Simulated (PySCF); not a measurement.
A species of formula C6H12O has this rotational fingerprint, computed with PBE0-D3(BJ)/def2-SVP geometry optimisation, gas phase in PySCF:

| Quantity | Value |
| --- | --- |
| Rotational constants | A = 3744, B = 1832, C = 1382 MHz |
| Dipole components | \|μa\| = 0.94 D, \|μb\| = 0.30 D, \|μc\| = 0.33 D |
| Inertial defect | -45.23 u·Å² |
| κ | -0.62 |

**Question.** Which structure is it? (One computed conformer of each.)
A. `[CH3:1][CH2:2][C@@H:3]([CH3:4])[C:5]([CH3:6])=[O:7]` with C1–C2–C3–C4 174°, C2–C3–C5–C6 144° (3-methyl-2-pentanone)
B. `[CH2:1]=[CH:2][O:3][C@H:4]([CH3:5])[CH2:6][CH3:7]` with C1–C2–O3–C4 0°, C2–O3–C4–C5 -156°, O3–C4–C6–C7 -173°
C. `[CH2:1]1[CH2:2][CH2:3][CH2:4][O:5][CH2:6][CH2:7]1` with C7–C1–C2–C3 -68°, C1–C2–C3–C4 50°, C2–C3–C4–O5 -70°, C3–C4–O5–C6 96°
D. `[CH3:1][O:2]/[CH:3]=[CH:4]/[CH:5]([CH3:6])[CH3:7]` with C1–O2–C3–C4 0°, C3–C4–C5–C6 -118°
E. `[CH2:1]=[CH:2][CH2:3][CH2:4][CH2:5][CH2:6][OH:7]` with C1–C2–C3–C4 120°, C2–C3–C4–C5 -65°, C3–C4–C5–C6 -179°, C4–C5–C6–O7 -63°, C5–C6–O7–H 67° (5-hexen-1-ol)

**Answer.** B. It is C=CO[C@H](C)CC, an asymmetric top, point group C1. The candidates at the same level (rigid rotor, commonest isotopes):

| SMILES | A (MHz) | B (MHz) | C (MHz) | μa (D) | μb (D) | μc (D) | Δ (u·Å²) | point group | rotor |
| --- | --- | --- | --- | --- | --- | --- | --- | --- | --- |
| C1CCCOCC1 | 3350 | 3040 | 1827 | 0.45 | 0.76 | 0.92 | -40.51 | C1 | asymmetric top |
| CC[C@@H](C)C(C)=O | 3077 | 2094 | 1641 | 0.01 | 1.15 | 2.31 | -97.67 | C1 | asymmetric top |
| C=CO[C@H](C)CC | 3744 | 1832 | 1382 | 0.94 | 0.30 | 0.33 | -45.23 | C1 | asymmetric top |
| C=CCCCCO | 5391 | 1113 | 1064 | 0.73 | 1.48 | 0.35 | -72.92 | C1 | near-prolate asymmetric top |
| CO/C=C/C(C)C | 5482 | 1185 | 1132 | 0.01 | 0.00 | 0.93 | -72.47 | Cs | near-prolate asymmetric top |

`C1CCCOCC1` has B 66 % too high; `CO/C=C/C(C)C` has A 46 % too high; `CC[C@@H](C)C(C)=O` has C 19 % too high; `C=CCCCCO` has A 44 % too high. No structure here is proved a minimum.

Cost: 5 timed runs behind this (PBE0-D3(BJ)/def2-SVP geometry optimisation; inputs of 19 atoms) took 28 s to 2.8 min of wall time each (median 56 s), on one thread of Arm Neoverse V2 or Intel Xeon at 2.5 GHz (where recorded). Some hosts were shared with other jobs, which can slow a run.
